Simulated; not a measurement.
Someone proposes this structure and relaxes it. Al(Me)2 (intended: SMILES [CH3][Al][CH3]), every atom displaced at random, sigma 0.10 A.

```xyz
9

Al     0.5649    -0.1396     0.7870
C      1.2031     0.2549    -1.1036
H      2.1941    -0.6260    -1.5041
H      2.0285     1.0807    -1.2849
H      0.6859     0.2886    -1.8351
C     -1.4151    -0.1646     0.9910
H     -1.8144    -1.2291     0.6875
H     -1.9851     0.7058     0.8599
H     -1.4620    -0.1708     2.4024
```
Charge 0, spin multiplicity 2.

Does this structure survive relaxation with B3LYP (VWN5)/def2-TZVP, unrestricted as run, and what comes out?

After 45 energy evaluations the energy has fallen by 3.32 eV and the intended bonds are there. Against the start: Newly counted as bonds: C2–H3 (1.39 → 1.10 Å), C6–H9 (1.41 → 1.09 Å). The end point (C2v): minimum.

Final geometry:
```xyz
9

Al     0.5965     0.3921     0.7834
C      1.2874     0.2782    -1.0699
H      1.2662    -0.7646    -1.4076
H      2.3054     0.6516    -1.1882
H      0.6355     0.8480    -1.7423
C     -1.2462    -0.2509     1.1242
H     -1.3280    -1.3052     0.8352
H     -1.9533     0.3096     0.5016
H     -1.5635    -0.1590     2.1637
```

At the end point <S²> = 0.75. Bonds are judged by distance (1.2 times the sum of covalent radii, 1.32 for bridging hydrogen, 1.5 where pieces are held stiffly; atoms across a flat four-ring of two O, N, S or halogen bridges, and doubly bridged s-block atoms, are not joined).
